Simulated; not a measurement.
Ionisation ladder of actinium, from Ac3+ to Ac24+. Each ion is in the ground configuration listed by NIST, and IE = E(next ion) - E(this ion). Method: scalar-relativistic Kohn-Sham, SCAN, spin-polarised, spherical densities, finite nucleus; open shells are filled with parallel spins first (spin-orbit coupling, left out, can overturn this in heavy ions); meta-GGA in the generalised Kohn-Sham scheme; Fermi nuclear charge, rms radius 5.6697 fm; computed with a radial shooting solver on a logarithmic mesh with Libxc functionals.

species           configuration  IE, Delta-SCF (eV)  -e(HOMO) (eV)     HOMO  <r> HOMO (bohr)
Ac3+                       [Rn]              47.016         41.776       6p             1.92
Ac4+                   [Hg] 6p5              57.624         52.336  6p down             1.87
Ac5+                   [Hg] 6p4              68.637         63.139  6p down             1.83
Ac6+                   [Hg] 6p3              84.317         78.395    6p up             1.77
Ac7+                   [Hg] 6p2                   ?         90.351    6p up             1.74
Ac8+                   [Hg] 6p1                   ?         102.23    6p up             1.71
Ac9+                       [Hg]              146.92         140.54       6s             1.47
Ac10+        [Xe] 4f14 5d10 6s1              162.97         156.42    6s up             1.44
Ac11+            [Xe] 4f14 5d10              237.17         225.98       5d            0.924
Ac12+             [Xe] 4f14 5d9              260.06         248.70  5d down            0.912
Ac13+             [Xe] 4f14 5d8              283.33         271.81  5d down            0.900
Ac14+             [Xe] 4f14 5d7              306.93         295.26  5d down            0.888
Ac15+             [Xe] 4f14 5d6              330.69         319.00  5d down            0.876
Ac16+             [Xe] 4f14 5d5                   ?         351.84    5d up            0.865
Ac17+             [Xe] 4f14 5d4              389.55         377.05    5d up            0.854
Ac18+             [Xe] 4f14 5d3              415.21         402.57    5d up            0.845
Ac19+             [Xe] 4f14 5d2              441.11         428.37    5d up            0.835
Ac20+             [Xe] 4f14 5d1              467.16         454.41    5d up            0.825
Ac21+                 [Xe] 4f14              606.99         593.21       5p            0.742
Ac22+    [Kr] 4d10 4f14 5s2 5p5                   ?         621.64  5p down            0.736
Ac23+    [Kr] 4d10 4f14 5s2 5p4              664.98         651.63  5p down            0.729
Ac24+    [Kr] 4d10 4f14 5s2 5p3              703.24         689.02    5p up            0.724

Estimate the withheld Delta-SCF values.

Answer. Ac7+: 96.189 eV (NIST 99); Ac8+: 108.28 eV (NIST 114); Ac16+: 364.20 eV (NIST 355); Ac22+: 635.99 eV (NIST 640).

Timing: 23 timed runs behind this took 0.21 to 0.37 s of wall time each (median 0.24 s), on one thread (processor not recorded).
